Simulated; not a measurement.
Family: Si29H36 with surface Si-H replaced by Si-CH3. Gas-phase values, no solvent. Each species was relaxed from one start; no search for lower structures was made at this level.

The LUMO from two functionals at the same geometries (PBE-D3(BJ)/def2-SVP), both: PBE-D3(BJ)/def2-SVP and PBE0-D3(BJ)/def2-SVP.

```json
[
 {"species": "1 of 12 monohydride sites (Si29H35(CH3)1 nanodot, groups spread as far apart as possible)", "PBE0-D3(BJ)/def2-SVP (eV)": "-1.78"},
 {"species": "2 of 12 monohydride sites (Si29H34(CH3)2 nanodot, groups spread as far apart as possible)", "PBE0-D3(BJ)/def2-SVP (eV)": "-1.75"},
 {"species": "4 of 12 monohydride sites (Si29H32(CH3)4 nanodot, groups spread as far apart as possible)", "PBE0-D3(BJ)/def2-SVP (eV)": "-1.68"},
 {"species": "6 of 12 monohydride sites (Si29H30(CH3)6 nanodot, groups spread as far apart as possible)", "PBE0-D3(BJ)/def2-SVP (eV)": "-1.61"}
]
```

### Question
What does PBE-D3(BJ)/def2-SVP give for each?

### Answer

- 1 of 12 monohydride sites (Si29H35(CH3)1 nanodot, groups spread as far apart as possible): -2.38
- 2 of 12 monohydride sites (Si29H34(CH3)2 nanodot, groups spread as far apart as possible): -2.35
- 4 of 12 monohydride sites (Si29H32(CH3)4 nanodot, groups spread as far apart as possible): -2.28
- 6 of 12 monohydride sites (Si29H30(CH3)6 nanodot, groups spread as far apart as possible): -2.21
Over these rows, drawn at random from the members with no instability flagged (it was tested for open shells, ions and some series alone), PBE minus PBE0-D3(BJ): mean -0.60 eV, from -0.60 eV to -0.60 eV.
